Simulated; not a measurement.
**One molecule, several partners**

HCN beside different partners, each pair relaxed from a docking trial to one local arrangement, named by its closest contact against the van der Waals radii; a more strongly bound one may exist. Pairs that react, share a proton or have a doubtful reference are left out. Counterpoise interaction energies from the frozen fragments; negative means bound. Gas-phase electronic energies, without zero-point energy, by CCSD(T) at an estimated basis limit (MP2 extrapolated from triple and quadruple zeta, plus CCSD(T) − MP2 in triple zeta); the program, def2-TZVPPD and QZVPPD, frozen cores, core potentials past krypton, on PBE0-D4/def2-TZVP structures. Extrapolation: Hartree–Fock as exp(−7.88 √X), correlation as X^−2.97.

| partner | closest contact, atom of HCN first (Å) | interaction energy (kcal/mol) |
| --- | --- | --- |
| H₂Te | N···H 2.58 | -1.29 |
| SO₂ | N···S 2.98 | -3.20 |
| CH₂O (SMILES C=O) | H···O 2.04 | ? |
| NH₄⁺ | N···H 1.70 | -22.57 |
| SiH₃Cl (SMILES [SiH3]Cl) | N···Si 3.62 | -2.39 |
| CH₅N (SMILES CN) | H···N 1.99 | -7.15 |

(1) What is the interaction energy with CH₂O (SMILES C=O)? (Judge from chemistry; the value comes from the calculation.)

No T1 diagnostic of these runs exceeds 0.022. The filled d shells of Te are correlated in sets not built for that, so values that involve them are less sure.

For scale, one of the runs: CCSD(T)/def2-TZVPPD, 250 basis functions, launched by `dft run in.yaml --threads 4 --pin off --events-out ev --progress --plain --max-ram 9574MiB`. Hardware: 4 CPU threads of an Arm Neoverse V1, shared host. Wall time 100 s; peak host memory 5.5 GiB.

Answers

(1) Computed: -4.58 kcal/mol. It counts from the two fragments frozen as in the pair.
